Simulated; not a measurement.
Consider the redistribution: `C[Si](O)(O)F` + `C[O][Mo](=[O])(=[O])[F]` → `CO[Si](C)(O)F` + `[O]=[Mo](=[O])([OH])[F]`.

Computed with an electronic-structure code on PBE0-D4/def2-TZVP structures; ΔE is electronic, products minus reactants. CCSD(T)/CBS is the MP2 limit (def2-TZVPP, def2-QZVPP) plus CCSD(T) − MP2 in def2-TZVPP, frozen cores. This one scheme is used for every species. Functionals use def2-TZVPP. B3LYP here is the variant with VWN-RPA as its local correlation; programs differ in this. Elements past krypton have def2 core potentials. For Mo outer-core shells are correlated without core-valence functions, which leaves a few kJ/mol of doubt a bond. One conformer a species, not always the lowest.

`C[Si](O)(O)F`:

Z-matrix (Å, degrees):
```
C
Si 1 1.839
H 1 1.092 2 111.0
H 1 1.092 2 110.5 3 -120.0
H 1 1.092 2 110.5 3 120.2
O 2 1.625 1 108.4 3 176.6
O 2 1.636 1 114.9 3 -62.5
F 2 1.601 1 108.4 3 56.5
H 6 0.958 2 117.8 1 164.8
H 7 0.958 2 118.0 1 88.4
```

`C[O][Mo](=[O])(=[O])[F]`:

Cartesian coordinates in Å:
```
C 1.350 -0.650 -0.444
O 0.257 -0.451 0.424
Mo -1.259 0.584 0.490
O -1.253 1.624 -0.820
O -1.240 1.509 1.884
F -2.765 -0.488 0.451
H 2.266 -0.338 0.063
H 1.228 -0.076 -1.366
H 1.416 -1.713 -0.683
```

`CO[Si](C)(O)F`:

```xyz
13

C     0.261   -0.501   -1.954
O    -0.233   -0.932   -0.705
Si   -0.590    0.041    0.552
C     0.867    0.793    1.386
O    -1.425   -0.836    1.636
F    -1.499    1.227   -0.024
H     1.283   -0.117   -1.866
H     0.273   -1.358   -2.629
H    -0.372    0.278   -2.388
H     0.549    1.424    2.219
H     1.529    0.018    1.777
H     1.436    1.416    0.692
H    -2.080   -1.452    1.303
```

`[O]=[Mo](=[O])([OH])[F]`:

```xyz
6

O     1.162   -1.516    0.289
Mo   -0.032   -0.421   -0.113
O    -1.352   -0.718    0.866
O     0.607    1.299    0.187
F    -0.509   -0.631   -1.881
H     0.124    1.988    0.652
```

(1) Is it downhill or uphill in electronic energy at CCSD(T)/CBS, and by how much? (An estimate is asked.)

(2) What do these levels give: PBE-D4, r2SCAN-D4, PBE0-D4, B3LYP-D4, ωB97X-V, B2PLYP, PBE0, HF/def2-TZVPP, MP2/def2-TZVPP, CCSD/def2-TZVPP, CCSD(T)/def2-TZVPP, HF/CBS(def2)? (An estimate is asked.)

Largest T1 diagnostic among the species: 0.025, so the coupled-cluster value is less sure than usual.

Results:

(1) The program gave: Uphill: ΔE = +0.16 eV.

(2) The program gave: PBE-D4 0.16, r2SCAN-D4 0.16, PBE0-D4 0.14, B3LYP-D4 0.15, ωB97X-V 0.12, B2PLYP 0.17, PBE0 0.15, HF/def2-TZVPP 0.13, MP2/def2-TZVPP 0.19, CCSD/def2-TZVPP 0.14, CCSD(T)/def2-TZVPP 0.16, HF/CBS(def2) 0.13 eV.

In def2-TZVPP, CCSD(T) changes the Hartree–Fock value by +0.03 eV (the triples alone add +0.02 eV) and MP2 changes it by +0.06 eV.

Wall-clock times of runs on species here (6 to 13 atoms): PBE-D4/def2-TZVPP single point (4 runs), 2.4 to 4.2 s each on 2 to 4 threads, plus one NVIDIA H100 GPU for one of the runs; r2SCAN-D4/def2-TZVPP single point (4 runs), 2.7 to 7.5 s each on 2 to 4 threads, plus one NVIDIA H100 GPU for one of the runs; CCSD(T)/def2-QZVPP single point, 20 s on one NVIDIA H100 GPU, with 2 threads; PBE0-D4/def2-TZVP vibrational analysis (3 runs), 98 s to 2.7 min each on 2 to 4 threads, plus one NVIDIA H100 GPU for one of the runs. They ran on various AMD EPYC and Arm Neoverse processors. The hosts and some GPUs were shared with other jobs. The program was a development build.
